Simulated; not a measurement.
## Reading a saddle point

A first-order saddle point of Si$_{2}$NH$_{9}$O, closed shell, PBE0-D4/def2-TZVP, with one imaginary mode of 967i cm⁻¹:

| atom | x (Å) | y (Å) | z (Å) |
| --- | --- | --- | --- |
| Si1 | -0.4304 | 0.6610 | -0.2411 |
| O2 | 1.0844 | 0.2308 | 1.1424 |
| H3 | -1.2591 | 0.9354 | -1.4862 |
| H4 | -0.6317 | 1.9500 | 0.4743 |
| Si5 | -1.2773 | -1.3595 | 0.5586 |
| H6 | 1.6322 | 0.4617 | -0.0175 |
| N7 | 1.2227 | 0.5833 | -1.1288 |
| H8 | 1.1813 | 0.8314 | 1.8834 |
| H9 | -2.5940 | -1.7258 | -0.0392 |
| H10 | -0.3089 | -2.4341 | 0.1960 |
| H11 | -1.4212 | -1.3320 | 2.0374 |
| H12 | 1.3429 | -0.2217 | -1.7317 |
| H13 | 1.4589 | 1.4196 | -1.6479 |

Program: an electronic-structure code. Basis: def2-TZVPP and def2-QZVPP. Cores are frozen in the correlated methods. Extrapolation: Hartree–Fock as exp(−7.88 √X), correlation as X^−2.97.

Q: Which contacts change along the imaginary mode, and what lies on either side? (Judge from chemistry; the calculation decides.)

A: The calculation gives: The step is Si₂H₆O ([OH][SiH2][SiH3]) + NH₃ → Si₂NH₇ ([NH2][SiH2][SiH3]) + H₂O, with the molecules in contact on both sides. Shortening one way: Si1–N7, O2–H6; lengthening the same way: Si1–O2, H6–N7.
```csv
pair,one side (Å),saddle (Å),other side (Å)
Si1–N7,2.96,1.88,1.75
O2–H6,3.63,1.30,0.97
Si1–O2,1.67,2.10,3.47
H6–N7,1.01,1.19,1.95
```

Q: Which side is lower, and how far does the saddle lie above each? (An estimate is asked for; the value comes from the calculation.)

A: Computed: The side with Si1–O2, H6–N7 short is lower by 0.352 eV; the saddle lies 1.471 eV above it and 1.119 eV above the other (CCSD(T) at an estimated basis limit (MP2 extrapolated from triple and quadruple zeta, plus CCSD(T) − MP2 in triple zeta); electronic energies).

T1 diagnostic: at most 0.013.

Labels in which every atom is bracketed show which atoms are joined, not bond orders.

For scale, one of the runs: CCSD(T)/def2-TZVPP, 272 basis functions, launched by `dft run in.yaml --threads 8 --pin off --events-out ev --progress --plain --max-ram 19148MiB`. The run took 27 s on 8 CPU threads of an AMD EPYC 9R45 (shared host), with 6.9 GiB of host memory at its peak.
